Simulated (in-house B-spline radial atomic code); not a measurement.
Ionisation energies along the 43-electron series, configuration [Kr] 4d7, as differences of self-consistent energies. NIST's values go from ground level to ground level; the uncertainty of those that are theory runs from under 0.1 % in few-electron ions to several per cent in heavy many-electron ones. Computed with a B-spline radial code for spherical atoms: non-relativistic Hartree-Fock, average of the configuration, point nuclei.

This level leaves out relativity, spin-orbit splitting included, which matters for heavy ions.

```csv
ion,configuration after,ionisation energy (eV),IE/(q+1)² (eV),-ε less Coulomb ΔSCF (eV),tabulated value (eV),tabulated kind,computed minus tabulated (eV)
Ra45+,[Kr] 4d6,2420.3,1.1438,1.4195,2409,tabulated theory,11
Ac46+,[Kr] 4d6,?,?,?,?,tabulated theory,?
Th47+,[Kr] 4d6,2609.4,1.1326,1.4241,2598,tabulated theory,11
Pa48+,[Kr] 4d6,2706.6,1.1273,1.4263,2696,tabulated theory,11
U49+,[Kr] 4d6,?,?,?,?,tabulated theory,?
Np50+,[Kr] 4d6,2906.0,1.1173,1.4307,2894,tabulated theory,12
Pu51+,[Kr] 4d6,3008.3,1.1125,1.4328,2997,tabulated theory,11
```

(1) Fill in the row of Ac46+.

(2) Fill in the row of U49+.

Answers

(1) ionisation energy (eV): 2514.0; IE/(q+1)² (eV): 1.1381; -ε less Coulomb ΔSCF (eV): 1.4218; tabulated value (eV): 2503; computed minus tabulated (eV): 11.

(2) ionisation energy (eV): 2805.4; IE/(q+1)² (eV): 1.1222; -ε less Coulomb ΔSCF (eV): 1.4285; tabulated value (eV): 2794; computed minus tabulated (eV): 11.

Time and hardware: 14 timed runs behind this needed 0.04 to 0.12 s of wall time each (median 0.07 s), on one thread (processor not recorded).
